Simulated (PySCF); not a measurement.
Species: CH₇BClPSi.
Numbering: `[BH2:1][CH2:2][Si@H:3]([PH2:4])[Cl:5]` (hydrogens: H6, H7 on B1; H8, H9 on C2; H10 on Si3; H11, H12 on P4)

Computed by this run: PySCF 2.14.0, PBE0-D3(BJ)/def2-SVP geometry optimisation, gas phase; density fitting, grid level 1; the optimiser is geomeTRIC in internal coordinates, started from a GFN2-xTB structure with every atom displaced at random (about 0.01 Å).

Step 3: E = -31494.0085 eV
```
atom  x, y, z in Å  |  force x, y, z in eV/Å
B1     -1.2700   -0.6545   -0.5734   -0.003  -0.008   0.009
C2     -0.6925   -2.0824   -0.6792   -0.013   0.017  -0.014
Si3     0.9992   -2.1142    0.1516    0.010  -0.031   0.001
P4      2.4449   -0.8601   -1.0389   -0.010   0.001  -0.010
Cl5     1.7161   -4.0640    0.1058   -0.006   0.018   0.003
H6     -1.9828   -0.3435    0.3534    0.001   0.011  -0.003
H7     -0.9635    0.1970   -1.3784   -0.003  -0.011  -0.004
H8     -0.4786   -2.3958   -1.7148    0.011  -0.012   0.003
H9     -1.2815   -2.8508   -0.1526    0.001   0.000   0.007
H10     0.8981   -1.7340    1.5887    0.001   0.005   0.001
H11     3.4920   -1.0127   -0.0807    0.013  -0.002   0.012
H12     1.9630    0.3557   -0.4584   -0.003   0.011  -0.005
```

Step 4: E = -31494.0087 eV
```
atom  x, y, z in Å  |  force x, y, z in eV/Å
B1     -1.2703   -0.6547   -0.5738    0.008   0.001  -0.011
C2     -0.6939   -2.0828   -0.6783   -0.009   0.008   0.007
Si3     0.9989   -2.1158    0.1506    0.000   0.021   0.009
P4      2.4443   -0.8576   -1.0363   -0.024   0.002  -0.029
Cl5     1.7157   -4.0628    0.0993    0.009  -0.024   0.001
H6     -1.9793   -0.3345    0.3529    0.003  -0.006   0.000
H7     -0.9642    0.1911   -1.3846   -0.004   0.000  -0.006
H8     -0.4790   -2.3990   -1.7129    0.000  -0.007   0.002
H9     -1.2811   -2.8508   -0.1490   -0.002  -0.003   0.005
H10     0.9009   -1.7383    1.5887   -0.004   0.004   0.000
H11     3.4904   -1.0118   -0.0784    0.026  -0.002   0.025
H12     1.9621    0.3580   -0.4553   -0.003   0.006  -0.003
```

Step 5: E = -31494.0089 eV
```
atom  x, y, z in Å  |  force x, y, z in eV/Å
B1     -1.2686   -0.6536   -0.5769    0.008  -0.003  -0.010
C2     -0.6960   -2.0831   -0.6768    0.012  -0.009   0.009
Si3     0.9986   -2.1181    0.1495   -0.012   0.071   0.013
P4      2.4433   -0.8538   -1.0327   -0.018  -0.001  -0.027
Cl5     1.7148   -4.0627    0.0896    0.021  -0.057   0.000
H6     -1.9692   -0.3276    0.3540    0.001   0.000  -0.001
H7     -0.9669    0.1859   -1.3957   -0.005   0.003  -0.003
H8     -0.4811   -2.4052   -1.7096   -0.009  -0.005   0.001
H9     -1.2815   -2.8488   -0.1422   -0.006   0.003   0.001
H10     0.9033   -1.7441    1.5888   -0.007  -0.001   0.000
H11     3.4885   -1.0094   -0.0733    0.017   0.001   0.017
H12     1.9592    0.3613   -0.4515   -0.002  -0.003   0.000
```

Step 6: E = -31494.0093 eV
```
atom  x, y, z in Å  |  force x, y, z in eV/Å
B1     -1.2617   -0.6506   -0.5860    0.007  -0.002  -0.011
C2     -0.7006   -2.0844   -0.6723    0.053  -0.043   0.012
Si3     0.9985   -2.1241    0.1469   -0.031   0.136   0.013
P4      2.4391   -0.8426   -1.0233    0.004  -0.011  -0.006
Cl5     1.7151   -4.0648    0.0610    0.034  -0.089   0.000
H6     -1.9374   -0.3038    0.3556   -0.004   0.004  -0.002
H7     -0.9733    0.1704   -1.4278   -0.005   0.010   0.000
H8     -0.4895   -2.4239   -1.7004   -0.025   0.001  -0.001
H9     -1.2835   -2.8417   -0.1223   -0.012   0.012  -0.003
H10     0.9081   -1.7623    1.5896   -0.009  -0.010   0.001
H11     3.4828   -0.9993   -0.0596   -0.010   0.009  -0.008
H12     1.9467    0.3678   -0.4382    0.000  -0.016   0.004
```

Question: Estimate the geometry and energy of step 7. (The exact step hangs on the optimiser's Hessian estimate; all steps are aligned on step 6, rigid shifts and turns removed.)

Answer: E = -31494.0099 eV, largest force 0.148 eV/Å
```
atom  x, y, z in Å  |  force x, y, z in eV/Å
B1     -1.2506   -0.6469   -0.5983    0.001   0.001  -0.006
C2     -0.7048   -2.0866   -0.6665    0.078  -0.065   0.010
Si3     0.9990   -2.1306    0.1440   -0.037   0.143   0.007
P4      2.4330   -0.8284   -1.0119    0.020  -0.016   0.016
Cl5     1.7180   -4.0687    0.0251    0.034  -0.086   0.001
H6     -1.8934   -0.2725    0.3557   -0.008   0.007  -0.003
H7     -0.9810    0.1510   -1.4678   -0.002   0.013   0.004
H8     -0.5034   -2.4482   -1.6889   -0.034   0.008  -0.002
H9     -1.2868   -2.8302   -0.0968   -0.016   0.018  -0.004
H10     0.9124   -1.7876    1.5915   -0.008  -0.015   0.001
H11     3.4747   -0.9835   -0.0438   -0.028   0.012  -0.028
H12     1.9273    0.3730   -0.4191    0.001  -0.020   0.004
```

The energy changes by -0.0006 eV. The first-order estimate −F·Δx gives +0.0001 eV and the mean of the old and new forces, exact on a quadratic surface, +0.0004 eV. The step makes an angle of 90° with the force vector and moves no atom by more than 0.054 Å.

The cost below is that of the whole optimisation. Hardware: Arm Neoverse V1, one thread, no GPU, shared host with 32 logical CPUs at a one-minute load of 20. Cost: 60 s of wall time, 0.52 GiB resident at most.
